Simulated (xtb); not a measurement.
xtb was given this input for silane in its triplet state (an excited state; the ground state is a closed-shell singlet):
```
$ xtb mol.xyz --gfn 2 --uhf 2 --opt vtight --json

# file mol.xyz
5

Si     0.01167163    -0.00958390    -0.00155757
H     -0.15270696     1.25659890    -0.80735956
H     -0.78815842     0.13468628     1.25055228
H      1.41071865    -0.15430366     0.25816882
H     -0.55272391    -1.18010716    -0.76193184
```

Task: Predict the dipole moment at the end of the optimisation from GFN2-xTB in xtb 6.7.1.

Result: 0.00 D (the triplet relaxes to a square-planar shape)

Task: Give the total energy at the end of the optimisation at the level GFN2-xTB.

Result: -3.6056 Eh
